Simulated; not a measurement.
A set of 12 reactions (substitution), with CCSD(T)/CBS values in kJ/mol:

| reaction | ΔE |
| --- | --- |
| `OC(F)[SiH2][SiH3]` + `C[SeH]` → `C[Se]C(O)F` + `[SiH3][SiH3]` | 12.1 |
| `CC1C=C1` + `[AlH2][NH][AlH2]` → `C[N]([AlH2])[AlH2]` + `C1=CC1` | 65.8 |
| `CC(C)[Te]B(O)O` + `ClB[SeH]` → `C[Se]BCl` + `CC[Te]B(O)O` | 8.4 |
| `BCB(O)F` + H–F → `OB(F)CF` + BH₃ | 121.6 |
| `NCC1CO1` + HI → `IC1CO1` + CH₃NH₂ | 24.4 |
| `OC(F)[SiH2]Br` + `[OH][GeH3]` → `OC(F)[O][GeH3]` + `[SiH3]Br` | -14.3 |
| `C[SiH2]/N=C/F` + `N=CS` → `CSC=N` + `F/C=N/[SiH3]` | 41.9 |
| `S=[CH][GeH3]` + `OCS` → `S=COCS` + GeH₄ | -6.9 |
| `OCBBCl` + `N[SiH2]S` → `OCN[SiH2]S` + `BBCl` | 34.9 |
| `CCOC(=S)S` + `C[Si](O)(F)Cl` → `CCO[Si](C)(F)Cl` + `OC(=S)S` | -6.7 |
| `C=C(C)[SiH2][SiH3]` + HCl → `C=C(Cl)[SiH2][SiH3]` + CH₄ | 12.1 |
| `BC(B)[SiH3]` + `[SiH3]S` → `BC([SiH3])S[SiH3]` + BH₃ | 98.9 |

Calculated with an electronic-structure code (gas phase, PBE0-D4/def2-TZVP geometries, no zero-point term in ΔE). CCSD(T)/CBS is the MP2 limit (def2-TZVPP, def2-QZVPP) plus CCSD(T) − MP2 in def2-TZVPP, frozen cores. This one scheme is used for every species. Double bonds are as drawn, so ΔE can hold a change between cis and trans. DFT in def2-TZVPP. Elements past krypton have def2 core potentials. For Br, Ge, I, Se, Te outer-core shells are correlated without core-valence functions, which leaves a few kJ/mol of doubt a bond. Scalar relativity is left out up to krypton. Each species was taken in one conformer, which may not be the lowest. Close contacts that the SMILES don't draw, and that count in the energies: B···O 1.69 Å in `OCBBCl`.

(1) Give the mean, mean absolute and largest difference (level minus CCSD(T)/CBS, kJ/mol) for: r2SCAN-D4, PBE0-D4, ωB97X-V, B2PLYP, PBE, r2SCAN, PBE0, HF/def2-TZVPP, SCS-MP2/def2-TZVPP, CCSD/def2-TZVPP, CCSD(T)/def2-TZVPP, MP2/def2-QZVPP, HF/CBS(def2), MP2/CBS(def2). (Best estimate.)

The largest T1 diagnostic in the set is 0.017, for `OC(=S)S` (customary mark 0.02).

CCSD(T)/CBS is a level of theory with its own doubt, and the functionals carry their triple-zeta basis error, so these figures describe this set and don't rank the functionals.

## Answers

(1) Computed: 
```json
{"level": "r2SCAN-D4", "mean": "-2.9", "mean absolute": "5.3", "largest": "-25.7"}
{"level": "PBE0-D4", "mean": "-1.8", "mean absolute": "3.5", "largest": "-17.3"}
{"level": "ωB97X-V", "mean": "-4.0", "mean absolute": "5.1", "largest": "-15.7"}
{"level": "B2PLYP", "mean": "-3.4", "mean absolute": "3.9", "largest": "-13.2"}
{"level": "PBE", "mean": "-2.5", "mean absolute": "6.7", "largest": "-22.2"}
{"level": "r2SCAN", "mean": "-2.7", "mean absolute": "5.7", "largest": "-24.9"}
{"level": "PBE0", "mean": "-1.2", "mean absolute": "4.4", "largest": "-15.9"}
{"level": "HF/def2-TZVPP", "mean": "-7.7", "mean absolute": "11.7", "largest": "-35.6"}
{"level": "SCS-MP2/def2-TZVPP", "mean": "-2.5", "mean absolute": "2.5", "largest": "-7.8"}
{"level": "CCSD/def2-TZVPP", "mean": "-0.7", "mean absolute": "3.7", "largest": "8.1"}
{"level": "CCSD(T)/def2-TZVPP", "mean": "-0.9", "mean absolute": "2.7", "largest": "-7.1"}
{"level": "MP2/def2-QZVPP", "mean": "0.7", "mean absolute": "2.9", "largest": "9.3"}
{"level": "HF/CBS(def2)", "mean": "-7.7", "mean absolute": "11.5", "largest": "-35.9"}
{"level": "MP2/CBS(def2)", "mean": "1.1", "mean absolute": "3.5", "largest": "11.2"}
```

Wall-clock times of runs on species here (2 to 16 atoms): PBE0-D4/def2-TZVPP single point (47 runs), 0.15 to 6.5 s each on 2 to 4 threads, plus one NVIDIA H100 GPU for 4 of the runs; r2SCAN-D4/def2-TZVPP single point (47 runs), 0.5 to 9 s each on 2 to 4 threads, plus one NVIDIA H100 GPU for 4 of the runs; CCSD(T)/def2-QZVPP single point (9 runs), 0.75 to 89 s each on 2 to 4 threads, plus one NVIDIA H100 GPU for one of the runs; MP2/def2-QZVPP single point (37 runs), 3.3 to 43 s each on 2 to 4 threads, plus one NVIDIA H100 GPU for 4 of the runs; CCSD(T)/def2-TZVPP single point (47 runs), 0.25 s to 18 min each on 2 to 4 threads, plus one NVIDIA H100 GPU for 4 of the runs; PBE0-D4/def2-TZVP vibrational analysis (33 runs), 1.2 s to 4.9 min each on 2 to 4 threads, plus one NVIDIA H100 GPU for one of the runs. They ran on various AMD EPYC, Arm Neoverse and Intel Xeon processors (where recorded). Some hosts and some GPUs were shared, so the times are rough. The program was a development build.
